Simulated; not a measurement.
Results of a calculation; reference values are marked as such.
Ionisation ladder of radium, from Ra66+ to Ra87+. Each ion is in the ground configuration listed by NIST, and IE = E(next ion) - E(this ion), with E = 0 for the bare nucleus. Level of theory: Dirac Kohn-Sham, PBE, spin-unpolarised, spherical densities, finite nucleus; open shells fill j = l - 1/2 first; Fermi nuclear charge, rms radius 5.7211 fm (a radial shooting solver on a logarithmic mesh with Libxc functionals).

species  configuration  IE, Delta-SCF (eV)  -e(HOMO) (eV)   HOMO  <r> HOMO (bohr)  IE, NIST (eV)    kind  error (eV)
Ra66+         [Ar] 3d4              7731.6         7644.5  3d3/2            0.133           7720  theory       +11.6
Ra67+         [Ar] 3d3              7906.8         7819.0  3d3/2            0.133           7890  theory       +16.8
Ra68+         [Ar] 3d2              8083.3         7994.8  3d3/2            0.132           8080  theory        +3.3
Ra69+         [Ar] 3d1              8261.1         8172.0  3d3/2            0.131           8250  theory       +11.1
Ra70+             [Ar]              8748.9         8672.7  3p3/2            0.153           8730  theory       +18.9
Ra71+     [Ne] 3s2 3p5              8901.4         8825.0  3p3/2            0.152           8880  theory       +21.4
Ra72+     [Ne] 3s2 3p4              9054.2         8977.7  3p3/2            0.151           9040  theory       +14.2
Ra73+     [Ne] 3s2 3p3              9207.1         9130.6  3p3/2            0.151           9200  theory        +7.1
Ra74+     [Ne] 3s2 3p2             10222.9        10138.2  3p1/2            0.136          10190  theory       +32.9
Ra75+     [Ne] 3s2 3p1             10392.3        10307.7  3p1/2            0.136          10360  theory       +32.3
Ra76+         [Ne] 3s2             10761.8        10684.4  3s1/2            0.145          10720  theory       +41.8
Ra77+         [Ne] 3s1             10917.0        10839.2  3s1/2            0.145          10890  theory       +27.0
Ra78+             [Ne]               22955          22751  2p3/2           0.0577          22900  theory       +55.0
Ra79+     [He] 2s2 2p5               23363          23159  2p3/2           0.0574          23300  theory       +63.4
Ra80+     [He] 2s2 2p4               23773          23568  2p3/2           0.0571          23750  theory       +23.3
Ra81+     [He] 2s2 2p3               24184          23979  2p3/2           0.0568          24160  theory       +24.0
Ra82+     [He] 2s2 2p2               27954          27708  2p1/2           0.0475          27830  theory      +124.5
Ra83+     [He] 2s2 2p1               28447          28201  2p1/2           0.0472          28370  theory       +77.1
Ra84+         [He] 2s2               29162          28969  2s1/2           0.0582          29050  theory      +112.0
Ra85+         [He] 2s1               29538          29353  2s1/2           0.0580        29479.8  theory       +58.4
Ra86+             [He]              117506         116701  1s1/2           0.0145       116853.5  theory      +652.5
Ra87+              1s1              119008         118298  1s1/2           0.0144         118930  theory       +78.4

Reference values: NIST Atomic Spectra Database (exp. = measured, semi-emp. = semi-empirical, theory = theoretical value adopted there). Errors are taken from the NIST values before rounding. The ionisation energy per charge of the ion left behind rises most, in proportion, at Ra86+ ([He]), from 343.47 to 1350.6 eV. Spin polarisation and multiplet splitting are left out, so open shells lie too high by an amount that depends on their filling.

Beside tabulated values, note that spin-unpolarised runs miss the spin-polarisation part of the exchange energy of open shells.

Run times: 22 timed runs behind this took 0.03 to 0.1 s of wall time each (median 0.07 s), on one thread (processor not recorded).
